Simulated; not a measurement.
Isolated molecules relaxed with PBE0-D4/def2-TZVP; ΔE leaves out vibrations. CBS: MP2 limit from def2 TZ/QZ plus the TZ coupled-cluster correction, frozen cores. This one scheme is used for every species. DFT in def2-TZVPP. B3LYP here is the variant with VWN-RPA as its local correlation; programs differ in this. HSE06 is defined as in plane-wave codes. Each species was taken in one conformer, which may not be the lowest.

Consider the hydrogenolysis of a B–O bond: `O=COB(O)S` + H₂ → `OBS` + `O=CO`.

```csv
level,ΔE (kcal/mol),difference from CCSD(T)/CBS
revPBE-D4,19.5,-0.4
BLYP-D4,20.0,0.1
r2SCAN-D4,20.6,0.7
HSE06-D4,18.8,-1.1
B3LYP,17.4,-2.5
CAM-B3LYP,18.8,-1.1
LC-ωPBE,17.8,-2.1
SCS-MP2/def2-TZVPP,19.4,-0.5
CCSD(T)/def2-TZVPP,19.9,0.0
HF/def2-QZVPP,16.7,-3.2
CCSD(T)/CBS,19.9,0
```

Largest T1 diagnostic among the species: 0.016.

From BLYP to BHLYP (50 % exact exchange), in def2-TZVPP and without D4, ΔE moves by +1.7 kcal/mol. Leaving LDA and LC-ωPBE aside and taking each functional with its dispersion term where it has one, the values, not all of them listed here, spread over 1.8 kcal/mol, from PBE-D4 to r2SCAN-D4. LDA lies +4.9 kcal/mol from PBE without D4.

CCSD(T)/CBS has its own doubt, a few kJ/mol and more with outer-core shells, so smaller differences from it don't rank the levels.

Wall-clock times of runs on species here (2 to 9 atoms): revPBE-D4/def2-TZVPP single point (4 runs), 0.1 to 2 s each on 2 to 4 threads; CCSD(T)/def2-QZVPP single point (2 runs), 0.15 s to 8 min each on 2 threads. They ran on AMD EPYC or Arm Neoverse V1 (where recorded). Some hosts were shared, so the times are rough. The program was a development build.
